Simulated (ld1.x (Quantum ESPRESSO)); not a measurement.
**PBE TM semilocal dataset for Sr (Z = 38), scalar-relativistic all-electron reference.**

Sr (Z = 38), norm-conserving Troullier–Martins (semilocal form), made with ld1.x (Quantum ESPRESSO) 7.5 (PBE, scalar-relativistic). Core [Ar] 3d10, reference 4s2 4p6 4d0 5s1.5 5p0 (charge +0.5). Waves: 4p (bound): rc 0.55 bohr; 4d (bound, empty): rc 3.45 bohr; 4s (bound): rc 2.15 bohr. Local part: the s channel. Core correction: none.

Occupied shells without a wave of their own: 5s. They enter only through the test configuration that unscreens the potential.

Does the generator finish with these settings?

No. ld1.x (Quantum ESPRESSO) 7.5 stopped with "run_pseudo: Errors in PS-KS equation": the pseudo-atom solver did not find the valence states with the expected number of nodes, which is the usual sign of a ghost state. The 4p radius of 0.55 bohr lies inside the outermost node of the all-electron wave at 0.61 bohr. Before that it printed "Warning: n=2, l=1 expected 0 nodes, found 1".

The calculation behind this lasted 1.6 s of wall time on one thread (processor not recorded).
